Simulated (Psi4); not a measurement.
C₄H₁₁Ge, charge +1, singlet, geometry from GFN2-xTB (a state made from the parent by changing its charge). Base run: HF/STO-3G (Psi4).

Here is a job for Psi4.
```
memory 2 GB

molecule mol {
1 1
  C    -2.333410   -0.639397    1.511714
  C    -1.166214   -0.701153    0.530923
  C    -1.612457   -0.361307   -0.887050
  C    -0.078793    0.294964    0.966324
  Ge    1.289394    0.341241   -0.484421
  H    -3.096753   -1.354957    1.218446
  H    -2.779087    0.351854    1.520586
  H    -2.009480   -0.885513    2.518928
  H    -0.752249   -1.717074    0.543691
  H    -2.025386    0.645910   -0.937164
  H    -0.743143   -0.413225   -1.576979
  H    -2.360734   -1.062477   -1.248424
  H     0.388164    0.003326    1.912076
  H    -0.488416    1.306633    1.073966
  H     1.675565    1.552495   -1.345485
  H     2.076160   -0.905324   -0.909644
}

set basis sto-3g
set reference rhf
set stability_analysis check
set scf_type pk

energy('scf')
print_variables()
```

The bond that is stretched is that between atoms 7 and 1. A test that says stable can miss a lower solution.

The base run was repeated with changes; each row names its change, and settings that it needs were set with it.

| change | ΔE vs base (eV) | <S^2> |
|---|---|---|
| base | 0.00 | 0.000 |
| stability_analysis = follow; reference = uhf | 0.00 | 0.000 |
| bond × 1.25 | 1.17 | 0.000 |
| stability_analysis = follow; reference = uhf; bond × 1.25 | 1.17 | 0.000 |
| bond × 1.5 | 3.33 | 0.000 |
| stability_analysis = follow; reference = uhf; bond × 1.5 | 3.28 | 0.193 |
| bond × 1.8 | 5.98 | 0.000 |
| stability_analysis = follow; reference = uhf; bond × 1.8 | 4.53 | 0.750 |
| bond × 2.2 | 8.82 | 0.000 |
| stability_analysis = follow; reference = uhf; bond × 2.2 | 4.95 | 0.954 |
| bond × 3.0 | 11.90 | 0.000 |
| stability_analysis = follow; reference = uhf; bond × 3.0 | 5.06 | 1.007 |

Psi4 reported an instability in these rows: stability_analysis = follow; reference = uhf; bond × 1.5; stability_analysis = follow; reference = uhf; bond × 1.8; stability_analysis = follow; reference = uhf; bond × 2.2; stability_analysis = follow; reference = uhf; bond × 3.0 (restricted rows aren't judged here).

Where a bond breaks into two radicals, a solution with restricted orbitals usually stops being the lowest and lies too high; an unrestricted one lies lower at the price of spin contamination, which <S^2> shows.
